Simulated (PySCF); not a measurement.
**Ionisation energy of Hs⁶⁴⁺ by level of theory**

Hs⁶⁴⁺ [Kr] 4d8 (3F) → Hs⁶⁵⁺ [Kr] 4d7 (4F), as a difference of total energies. Computed with PySCF 2.14 in an uncontracted even-tempered set (17 s from 11 bohr⁻², ratio 2.5; 14 p from 14 bohr⁻², ratio 2.5; 8 d from 14 bohr⁻², ratio 2.5; 4 f from 64 bohr⁻², ratio 2.7; 3 g from 95 bohr⁻², ratio 2.7), with scalar relativity by spin-free X2C-1e. Correlated levels: outer shells: [Ar] 3d10 frozen; virtual orbitals above 40 to 60 times the deepest correlated orbital energy dropped. The calculations carry no spin-orbit coupling.

```csv
method,ionisation energy (eV)
UHF,4568.0
LDA,4570.0
PBE,4570.1
PBE0,4570.2
r2SCAN,4570.8
M06-2X,4571.6
M06-L,4572.0
MP2 (outer shells),4568.5
SCS-MP2 (outer shells),4568.5
```

Spin-orbit coupling is strong in these open shells (close to jj coupling). The scalar numbers leave it out and a first-order estimate fails, so it can dominate the gap to the real levels.

Breit and QED terms and the two-electron picture change are absent.

For comparison: 4516 ± 24 eV (theoretical estimate listed by NIST; NIST Atomic Spectra Database, ionization energies).
